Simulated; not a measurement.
All-electron atom: Md III in [Rn] 5f13. Method: non-relativistic Kohn-Sham, PBE, spin-polarised, spherical densities, point nucleus; open shells are filled with parallel spins first (spin-orbit coupling, left out, can overturn this in heavy ions); relativity is left out, which matters for an element this heavy; computed with a radial shooting solver on a logarithmic mesh with Libxc functionals.

Radial electron density D(r) = 4 pi r^2 rho(r):

r (bohr)  D(r) (e/bohr)   spin D(r)
0.001391          13.69    7.22e-07
0.001619          17.71    9.35e-07
0.00187           22.46  0.00000119
0.002176          28.61  0.00000151
0.002513          35.66  0.00000189
0.002926          44.48  0.00000237
0.003379          54.15  0.00000290
0.003903          65.03  0.00000350
0.004543          77.53  0.00000423
0.005247          89.88  0.00000498
0.006108          102.7  0.00000585
0.007055          113.8  0.00000673
0.008213          123.2  0.00000772
0.009485          129.2  0.00000869
0.01104           131.7  0.00000970
0.01275           130.6   0.0000104
0.01485           127.1   0.0000103
0.01714           123.7  0.00000804
0.01996           123.2    6.82e-07
0.02305           128.2  -0.0000143
0.02662           139.8  -0.0000384
0.03099           157.6  -0.0000624
0.03579           175.3  -0.0000331
0.04167           188.4    0.000220
0.04812           190.8     0.00106
0.05602           182.8     0.00352
0.06469           171.6     0.00903
0.07531           166.0      0.0213
0.08698           171.9      0.0433
0.1013            184.7      0.0829
0.1169            190.0       0.139
0.1351            178.6       0.211
0.1572            153.4       0.291
0.1816            134.7       0.345
0.2114            134.2       0.344
0.2441            144.2       0.270
0.2842            142.8       0.134
0.3282            118.4      0.0191
0.3821            81.26      0.0131
0.4413            56.85       0.182
0.5137            51.21       0.525
0.5933            54.62       0.894
0.6907            53.02        1.17
0.7977            43.57        1.24
0.9212            31.71        1.12
1.072             22.01       0.869
1.239             16.32       0.605
1.442             12.25       0.360
1.665             8.867       0.189
1.939             5.573      0.0779
2.239             3.083      0.0252
2.606             1.377     0.00397
3.01             0.5328   -0.000940
3.504            0.1568    -0.00105
4.047           0.03848   -0.000444
4.711          0.006458   -0.000110
5.441         0.0008612  -0.0000197

D(r) has 5 maxima, at r = 0.0113, 0.0462, 0.115, 0.262, 0.627 bohr, and minima at 0.0189, 0.0753, 0.197, 0.502 bohr, inside which lie 1.89, 11.44, 31.44, 62.10 electrons.

Cost: the run behind this took 0.28 s of wall time on one thread (processor not recorded).
